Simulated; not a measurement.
Species: Cs+. Configuration: [Kr] 4d9 5s2 5p6 4f1 (not the ground configuration).

Method: non-relativistic Kohn-Sham, PBE, spin-unpolarised, spherical densities, point nucleus; relativity is left out, which matters for an element this heavy; computed with a radial shooting solver on a logarithmic mesh with Libxc functionals.

Energy parts (eV):
part                      energy
total                 -205522.08
kinetic                205450.68
electron-nucleus      -486565.61
Hartree                 80643.70
exchange-correlation    -5050.85

Orbitals (lengths in bohr, moments of r in powers of bohr; r(90%) holds 90 % of the orbital's charge):
orbital  occ.  eigenvalue (eV)   <1/r>  r(90%)
1s          2        -34247.92   54.47  0.0491
2s          2        -5243.747   12.53   0.182
2p          6        -4942.280   12.55   0.163
3s          2        -1099.529   4.606   0.458
3p          6        -971.3255   4.534   0.453
3d         10        -732.9738   4.409   0.428
4s          2        -215.3669   1.919    1.04
4p          6        -169.0095   1.823    1.09
4d          9         -88.7443   1.607    1.24
5s          2         -32.1831  0.7365    2.56
5p          6         -20.5513  0.6389    2.97
4f          1          -2.1781  0.7763    5.41

The highest occupied level is 4f at -2.178 eV. The electron density at the nucleus is 1.177e+05 e/bohr^3.

Cost: the run behind this took 0.23 s on one thread (processor not recorded).
